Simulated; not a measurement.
Task: The mean radii <r> (bohr) of the occupied orbitals of an atom or ion are listed with their occupations. All-electron calculation, scalar-relativistic Kohn-Sham, Slater X-alpha with alpha = 0.772, spin-polarised, spherical densities, finite nucleus; Fermi nuclear charge, rms radius of each element as measured or else 0.836 A^(1/3) + 0.57 fm. Program: a radial shooting solver on a logarithmic mesh with Libxc functionals.

orbital  occ.      <r>
1s up       1  0.01344
1s down     1  0.01344
2s up       1  0.05638
2s down     1  0.05638
2p up       3  0.05265
2p down     3  0.05265
3s up       1   0.1454
3s down     1   0.1454
3p up       3   0.1498
3p down     3   0.1498
3d up       5   0.1363
3d down     5   0.1363
4s up       1   0.3144
4s down     1   0.3144
4p up       3   0.3389
4p down     3   0.3388
4d up       5   0.3512
4d down     5   0.3511
4f up       7   0.3460
4f down     7   0.3458
5s up       1   0.6514
5s down     1   0.6501
5p up       3   0.7336
5p down     3   0.7316
5d up       5   0.8585
5d down     5   0.8555
6s up       1    1.427
6s down     1    1.430
6p up       3    1.762
6p down     3    1.765
5f up       4    1.360
7s up       1    3.590
6d up       1    2.832

Name the element and its charge. Open shells, if any, are filled with parallel spins first.

Result: Z = 93, neptunium, charge +1: Np+ in [Rn] 5f4 6d1 7s1. The 1s radius gives Z: for a bare nucleus <r> = (2 gamma + 1)/(2Z) with gamma = sqrt(1 - (Z/c)^2), 0.01327 bohr for Z = 93, and screening makes it slightly larger (0.01344 here). The occupations add up to 92, and the charge is Z minus that.

Timing: the calculation behind this needed 0.44 s of wall time on one thread (processor not recorded).
